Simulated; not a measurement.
`[SiH3]OCCCl` + `[CH3][AlH][SiH3]` → `[SiH3][AlH][CH2]CCl` + `CO[SiH3]`  (formal exchange of groups at a C–C bond)

Calculated with an electronic-structure code (gas phase, PBE0-D4/def2-TZVP geometries, no zero-point term in ΔE). CCSD(T)/CBS adds triple-zeta CCSD(T) − MP2 to the extrapolated MP2 energy (def2 sets, frozen cores). One conformer a species, not always the lowest.

`[SiH3]OCCCl`:

Z-matrix (Å, degrees):
```
Si
O 1 1.647
H 1 1.480 2 106.2
H 1 1.489 2 110.6 3 -120.0
H 1 1.489 2 110.6 3 120.0
C 2 1.409 1 122.7 3 180.0
C 6 1.510 2 107.5 1 -179.5
H 6 1.097 2 111.1 1 -59.5
H 6 1.097 2 111.1 1 60.6
Cl 7 1.777 6 109.9 2 -179.9
H 7 1.089 6 110.9 2 60.9
H 7 1.089 6 110.9 2 -60.8
```

`[CH3][AlH][SiH3]`:

```xyz
10

C     0.785   -1.151    1.302
Al   -0.722   -0.402    0.312
Si   -0.358    1.314   -1.415
H     0.811   -2.241    1.193
H     1.755   -0.757    0.992
H     0.669   -0.955    2.374
H    -2.193   -0.914    0.643
H     0.555    0.810   -2.484
H     0.304    2.519   -0.832
H    -1.606    1.778   -2.085
```

`[SiH3][AlH][CH2]CCl`:

```xyz
13

Si   -2.172    0.731    0.658
Al   -0.737   -1.201    0.150
C     1.139   -0.906   -0.375
C     1.576    0.531   -0.420
Cl    3.300    0.725   -0.910
H    -1.593    1.528    1.780
H    -2.246    1.647   -0.519
H    -3.566    0.369    1.035
H    -1.259   -2.701    0.226
H     1.770   -1.477    0.318
H     1.285   -1.381   -1.354
H     1.498    1.019    0.552
H     1.006    1.116   -1.141
```

`CO[SiH3]`:

Z-matrix (Å, degrees):
```
C
O 1 1.408
H 1 1.091 2 108.3
H 1 1.096 2 111.5 3 119.2
H 1 1.096 2 111.5 3 -119.2
Si 2 1.642 1 122.4 3 -179.7
H 6 1.481 2 106.5 1 179.8
H 6 1.490 2 110.9 1 59.7
H 6 1.490 2 110.9 1 -60.1
```

```
              species  CCSD(T)/CBS(def2) energy (Eh)
        `[SiH3]OCCCl`                     -904.37123
   `[CH3][AlH][SiH3]`                     -573.34067
`[SiH3][AlH][CH2]CCl`                    -1071.77479
           `CO[SiH3]`                     -405.93001
```

Q: Work out ΔE.

A: ΔE = (-1071.77479) + (-405.93001) − (-904.37123) − (-573.34067) = 0.00710 Eh = +0.19 eV.

Largest T1 diagnostic among the species: 0.011.

In def2-TZVPP, CCSD(T) changes the Hartree–Fock value by −0.04 eV (the triples alone add −0.01 eV) and MP2 changes it by −0.05 eV.

Wall-clock times of runs on species here (9 to 13 atoms): PBE0-D4/def2-TZVPP single point (4 runs), 2.6 to 4.9 s each on 2 to 4 threads; PBE0-D4/def2-TZVP relaxation (4 runs), 13 to 36 s each on 2 to 4 threads; PBE0-D4/def2-TZVP vibrational analysis (2 runs), 80 s to 1.8 min each on 2 threads; CCSD(T)/def2-TZVPP single point (4 runs), 40 s to 4.8 min each on 2 to 4 threads. They ran on Arm Neoverse V1 or Arm Neoverse V2 (where recorded). Some hosts were shared, so the times are rough. The program was a development build.
